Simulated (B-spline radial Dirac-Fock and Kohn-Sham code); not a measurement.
**Internal conversion coefficients of Po at 277 keV**

Z = 84 (polonium), transition energy 277 keV. These are calculated numbers from a B-spline atomic structure program; the model is a Dirac-Hartree-Slater potential of the neutral atom with a Latter tail (no hole, which puts coefficients of high multipoles low close above an edge), finite nucleus with surface currents. Subshells that would emit electrons below 1 keV are left out.

The run's input, task.json:

```json
{"items": [{
  "Z": 84,
  "q": 0,
  "cfg": [[1, 0, 2], [2, 0, 2], [2, 1, 6], [3, 0, 2], [3, 1, 6], [3, 2, 10], [4, 0, 2], [4, 1, 6], [4, 2, 10], [4, 3, 14], [5, 0, 2], [5, 1, 6], [5, 2, 10], [6, 0, 2], [6, 1, 4]],
  "A": 209,
  "rrms": 5.5628,
  "do": "conversion",
  "gamma": [277.0],
  "edges": {"K": 93105.0, "L1": 16939.0, "L2": 16244.0, "L3": 13814.0, "M1": 4149.0, "M2": 3854.0, "M3": 3302.0, "M4": 2798.0, "M5": 2683.0, "N1": 995.0, "N2": 851.0, "N3": 705.0, "N4": 500.0, "N5": 473.0, "N6": 184.0, "N7": 184.0, "O1": 177.0, "O2": 132.0, "O3": 104.0}
}]}
```

Launch: `python xray2_run.py task.json out`

```
subshell  electron energy (keV)        E2      E4        M1      M4     M5
       K                 183.89    0.0801   0.575     0.514    12.8   34.0
      L1                 260.06    0.0122   0.333    0.0812    6.16   24.8
      L2                 260.76    0.0330    2.98   0.00886    1.68   8.30
      L3                 263.19    0.0160   0.969  0.000578    5.59   41.1
      M1                 272.85   0.00292  0.0976    0.0190    1.69   7.23
      M2                 273.15   0.00864   0.832   0.00231   0.479   2.45
      M3                 273.70   0.00438   0.274  0.000154    1.71   13.2
      M4                 274.20  5.29e-05  0.0236  4.26e-06  0.0393  0.388
      M5                 274.32  3.13e-05  0.0151  2.95e-06  0.0321  0.548
   total                            0.162    6.50     0.634    31.5    140
```

Question: For a pure E2 transition, what fraction of decays emits a photon?

Answer: 1/(1 + α) = 0.860 with the total α = 0.162; the total includes the outer subshells that are not listed.
